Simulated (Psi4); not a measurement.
The Psi4 input:
```
memory 2 GB

molecule mol {
1 2
  F    -0.000000   -0.000000   -0.646773
  F     0.000000    0.000000    0.646773
}

set basis def2-svp
set reference uks

energy('r2scan')
print_variables()
```

**Question.** What does this run give for the <S^2>, nuclear repulsion energy, number of basis functions, total energy?

**Answer.** 
The <S^2> comes out as 0.752. The nuclear repulsion energy is 33.1363 Eh and the number of basis functions comes out as 28. The total energy is -198.6943 Eh.

These values belong to the state on which the SCF converged, which isn't shown to be the lowest.
